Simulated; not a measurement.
Calculated with an electronic-structure code (gas phase, PBE0-D4/def2-TZVP geometries, no zero-point term in ΔE). CCSD(T)/CBS is the MP2 limit (def2-TZVPP, def2-QZVPP) plus CCSD(T) − MP2 in def2-TZVPP, frozen cores. This one scheme is used for every species. DFT in def2-TZVPP. One conformer a species, not always the lowest.

Consider the redistribution: `C[Si](C)(C)[Al]([F])[Cl]` + `C[Si](F)(F)CO` → `C[Si](C)(C)C[Si](C)(F)F` + `[OH][Al]([F])[Cl]`.

`C[Si](C)(C)[Al]([F])[Cl]`:

Cartesian coordinates in Å:
```
C -0.724 1.316 1.122
Si 0.011 -0.029 0.038
C -0.934 -1.637 0.279
C 1.817 -0.300 0.487
Al -0.147 0.663 -2.309
F 0.404 -0.293 -3.538
Cl -0.983 2.494 -2.916
H -0.192 2.262 1.000
H -1.775 1.493 0.880
H -0.663 1.027 2.175
H -0.850 -1.964 1.320
H -1.996 -1.520 0.051
H -0.538 -2.432 -0.357
H 2.401 0.617 0.384
H 2.275 -1.066 -0.143
H 1.895 -0.630 1.528
```

`C[Si](F)(F)CO`:

```xyz
12

C     1.533    0.578    0.602
Si    0.411   -0.310   -0.556
F     0.215    0.577   -1.873
F     1.080   -1.679   -1.025
C    -1.312   -0.640    0.088
O    -1.994    0.595    0.299
H     2.463    0.859    0.104
H     1.779   -0.051    1.461
H     1.048    1.485    0.970
H    -1.271   -1.141    1.060
H    -1.871   -1.310   -0.579
H    -2.080    1.039   -0.549
```

`C[Si](C)(C)C[Si](C)(F)F`:

Z-matrix (Å, degrees):
```
C
Si 1 1.871
H 1 1.093 2 110.5
H 1 1.092 2 111.5 3 120.3
H 1 1.093 2 111.2 3 -119.6
C 2 1.871 1 110.4 3 -61.1
C 2 1.875 1 109.6 3 59.7
C 2 1.891 1 109.7 3 177.9
H 6 1.093 2 110.5 1 61.1
H 6 1.093 2 111.2 1 -179.3
H 6 1.092 2 111.5 1 -59.2
H 7 1.093 2 111.3 1 179.5
H 7 1.093 2 111.3 1 59.2
H 7 1.094 2 110.8 1 -60.7
Si 8 1.838 2 118.5 1 60.6
H 8 1.097 2 108.0 1 -62.2
H 8 1.097 2 108.0 1 -176.7
C 15 1.846 8 116.3 2 179.8
F 15 1.599 8 109.3 2 57.3
F 15 1.599 8 109.3 2 -57.6
H 18 1.093 15 110.9 8 59.9
H 18 1.093 15 110.8 8 -60.1
H 18 1.092 15 110.5 8 179.9
```

`[OH][Al]([F])[Cl]`:

```xyz
5

O     0.363    1.219    0.265
Al   -0.175   -0.250   -0.334
F    -0.740   -0.303   -1.867
Cl   -0.154   -1.998    0.786
H     0.706    1.333    1.150
```

Problem. Is it downhill or uphill in electronic energy at CCSD(T)/CBS, and by how much? (Estimate.)

Solution. The calculation gave: Downhill: ΔE = -2.74 eV.

Problem. What do these levels give: r2SCAN-D4, r2SCANh, BHLYP, RPA@PBE/def2-TZVPP, CCSD(T)/def2-TZVPP, HF/def2-QZVPP? (Best estimate.)

Solution. The program gave: r2SCAN-D4 -2.69, r2SCANh -2.68, BHLYP -2.65, RPA@PBE/def2-TZVPP -2.59, CCSD(T)/def2-TZVPP -2.71, HF/def2-QZVPP -2.70 eV.

Largest T1 diagnostic among the species: 0.011.

At CCSD(T), def2-SVP lies +0.20 eV from the extrapolated value and def2-TZVPP +0.02 eV. From r2SCAN to r2SCAN0 (25 % exact exchange), in def2-TZVPP and without D4, ΔE moves by −0.04 eV.

Wall times of runs on species here (5 to 23 atoms): CCSD(T)/def2-QZVPP single point, 3 s on one NVIDIA H100 GPU, with 2 threads; PBE0-D4/def2-TZVPP single point (4 runs), 1.6 to 6.5 s each on 2 to 6 threads, plus one NVIDIA H100 GPU for 2 of the runs; CCSD(T)/def2-SVP single point (4 runs), 1 to 5.5 s each on 2 to 6 threads, plus one NVIDIA H100 GPU for 2 of the runs; MP2/def2-QZVPP single point (3 runs), 8 to 52 s each on 2 to 6 threads, plus one NVIDIA H100 GPU for 2 of the runs; CCSD(T)/def2-TZVPP single point (4 runs), 1.7 s to 11 min each on 2 to 6 threads, plus one NVIDIA H100 GPU for 3 of the runs; PBE0-D4/def2-TZVP vibrational analysis (3 runs), 35 s to 2.4 min each on 2 to 4 threads, plus one NVIDIA H100 GPU for one of the runs. They ran on AMD EPYC 7R13 or Arm Neoverse N1 (where recorded). Some hosts and some GPUs were shared, so the times are rough. The program was a development build.
